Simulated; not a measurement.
The numbers below are computed, except where a source is named.
Valence configurations of Fr I (all share [Rn]). Level of theory: scalar-relativistic Kohn-Sham, BLYP, spin-polarised, spherical densities, finite nucleus; open shells are filled with parallel spins first (spin-orbit coupling, left out, can overturn this in heavy ions); Fermi nuclear charge, rms radius 5.6951 fm (a radial shooting solver on a logarithmic mesh with Libxc functionals). Energies are relative to 7s1; eigenvalues in eV for spin up.

valence	E (eV)	moment (Bohr magnetons)	e(6d)	e(7p)	e(7s)
7s1	0.000	1	-	-	-2.244
7s0.5 7p0.5	0.838	1	-	-0.936	-2.644
7p1	1.704	1	-	-1.220	-
6d1	1.999	1	-0.569	-	-

NIST lists [Rn] 7s1 as the ground configuration; this level of theory agrees among the configurations tried. The energies are those of spherical high-spin densities, not of single terms. No valid solution was reached for [Rn] 5f1.

Cost: 5 timed runs behind this (1 unconverged or failed) lasted 0.43 to 3.9 s of wall time each (median 0.46 s), on one thread (processor not recorded).
